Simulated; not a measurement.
Reactions of GaH6NOSi, SMILES `N[SiH](O)[GaH2]`.

Program: an electronic-structure code. Geometries: PBE0-D4/def2-TZVP. ΔE: electronic, gas phase. CBS: MP2 limit from def2 TZ/QZ plus the TZ coupled-cluster correction, frozen cores. This one scheme is used for every species. For Ga, Ge outer-core shells are correlated without core-valence functions, which leaves a few kJ/mol of doubt a bond. Scalar relativity is left out up to krypton. Each species was taken in one conformer, which may not be the lowest. Close contacts that the SMILES don't draw, and that count in the energies: Ga···O 2.20 Å in `O[Si](O)(O)[O][GaH2]`.

Task: Order these by ΔE at CCSD(T)/CBS, lowest first. (Estimate.)
A. `N[SiH](O)[GaH2]` + `CO[Si](O)(O)O` → `O[Si](O)(O)[O][GaH2]` + `C[SiH](N)O`
B. `N[SiH](O)[GaH2]` + `[SiH3]O[SiH](S)Cl` → `S[SiH](Cl)[O][GaH2]` + `N[SiH](O)[SiH3]`
C. `N[SiH](O)[GaH2]` → `[OH][GaH2]` + `N[SiH]`
D. `N[SiH](O)[GaH2]` + `[BH2][GeH]([CH3])[F]` → `[BH2][GeH]([F])[GaH2]` + `C[SiH](N)O`

Result: A (-209.1 kJ/mol), D (-48.0 kJ/mol), B (+18.3 kJ/mol), C (+195.3 kJ/mol).

Largest T1 diagnostic: 0.015, for `N[SiH]`.

Wall-clock times of runs on species here: PBE0-D4/def2-TZVP vibrational analysis (9 runs), 22 s to 3.2 min each. They ran on 2 to 4 threads of various AMD EPYC, Arm Neoverse and Intel Xeon processors (where recorded), plus one NVIDIA H100 GPU for one of the runs. Some shared hosts and GPUs; development build.
